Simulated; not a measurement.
Cost and result for the atomization energy of C$_{2}$H$_{7}$NSn (`N=C[CH2][SnH3]`) (11 atoms, 10 bonds).

```json
{"atom": "N1", "x (Å)": "-0.786", "y (Å)": "1.101", "z (Å)": "-1.754"}
{"atom": "C2", "x (Å)": "-0.597", "y (Å)": "1.085", "z (Å)": "-0.501"}
{"atom": "C3", "x (Å)": "-0.821", "y (Å)": "-0.127", "z (Å)": "0.311"}
{"atom": "Sn4", "x (Å)": "1.063", "y (Å)": "-1.138", "z (Å)": "0.665"}
{"atom": "H5", "x (Å)": "-0.557", "y (Å)": "2.013", "z (Å)": "-2.145"}
{"atom": "H6", "x (Å)": "-0.231", "y (Å)": "1.962", "z (Å)": "0.053"}
{"atom": "H7", "x (Å)": "-1.235", "y (Å)": "0.112", "z (Å)": "1.293"}
{"atom": "H8", "x (Å)": "-1.470", "y (Å)": "-0.831", "z (Å)": "-0.211"}
{"atom": "H9", "x (Å)": "2.184", "y (Å)": "-0.015", "z (Å)": "1.297"}
{"atom": "H10", "x (Å)": "1.639", "y (Å)": "-1.770", "z (Å)": "-0.807"}
{"atom": "H11", "x (Å)": "0.812", "y (Å)": "-2.392", "z (Å)": "1.798"}
```

The species carries charge 0 and has multiplicity 1. Correlated methods include outer-core shells of Sn, which these sets cover unevenly. Sn takes the def2 core potential. All single points use the PBE0-D4/def2-TZVP geometry. It is one conformer, not always the lowest. Program: an electronic-structure code. All runs use 4 threads of an Arm Neoverse V1 on a shared host. Times are those of one run each, without the atoms' runs, and a repeat can differ threefold. Electronic energies, without spin–orbit coupling; frozen cores. CCSD(T)/CBS adds CCSD(T) − MP2 in def2-TZVPP to the MP2 limit, and its time is that of the two runs behind it. T1 = 0.013. With those shells the extrapolation isn't a true limit. B3LYP takes the VWN-RPA correlation (the form of Gaussian; ORCA's B3LYP/G).

CCSD(T)/CBS is a level of theory with its own doubt, some kJ/mol a heavy atom from the limit and from the frozen cores, so smaller differences don't rank the functionals.

```tsv
level	functions	wall time
PBE-D4/def2-TZVPP (with forces)	241	2.3 s
PBE0-D4/def2-TZVPP	241	2.6 s
B3LYP-D4/def2-TZVPP (with forces)	241	4.2 s
r2SCAN-D4/def2-TZVPP (with forces)	241	4.3 s
B2PLYP/def2-TZVPP	241	5.5 s
ωB97X-V/def2-TZVPP	241	7.5 s
ωB97M-V/def2-TZVPP (with forces)	241	11 s
MP2/def2-QZVPP	463	20 s
CCSD(T)/def2-TZVPP	241	2.7 min
CCSD(T)/CBS(def2)	–	3 min
```

(1) What atomization energy does each give, and how far from CCSD(T)/CBS? (Best estimate.)

Results:

(1) The calculation gave: 
```
                             level  atomization (kJ/mol)  difference from CCSD(T)/CBS  per bond
   PBE-D4/def2-TZVPP (with forces)                3766.5                         58.8       5.9
                PBE0-D4/def2-TZVPP                3698.5                         -9.2      -0.9
 B3LYP-D4/def2-TZVPP (with forces)                3705.3                         -2.4      -0.2
r2SCAN-D4/def2-TZVPP (with forces)                3689.0                        -18.7      -1.9
                 B2PLYP/def2-TZVPP                3654.6                        -53.1      -5.3
                ωB97X-V/def2-TZVPP                3718.5                         10.8       1.1
  ωB97M-V/def2-TZVPP (with forces)                3705.8                         -1.9      -0.2
                    MP2/def2-QZVPP                3672.4                        -35.3      -3.5
                CCSD(T)/def2-TZVPP                3612.9                        -94.8      -9.5
                 CCSD(T)/CBS(def2)                3707.7                          0.0       0.0
```

The D4 term adds +33.9 kJ/mol with B3LYP and +17.8 kJ/mol with PBE0; it sums over pairs of atoms, weighted by their polarisabilities, and B3LYP, whose exchange is more repulsive, gets the larger term. From PBE to PBE0 (25 % exact exchange), in def2-TZVPP and without D4, the atomization energy moves by −64.7 kJ/mol: exact exchange takes away binding that semilocal exchange gives to molecules. In def2-TZVPP, CCSD(T) changes the Hartree–Fock value by +1011.0 kJ/mol (the triples alone add +59.0 kJ/mol) and MP2 changes it by +1014.2 kJ/mol; breaking electron pairs costs correlation energy, which Hartree–Fock lacks.

Spin–orbit coupling would lower the free Sn atoms strongly, and the atomization energy with them, by more than many differences here. For some Ge, Se and Sn compounds the MP2-based and the directly extrapolated limit differ by 10 to 25 kJ/mol.
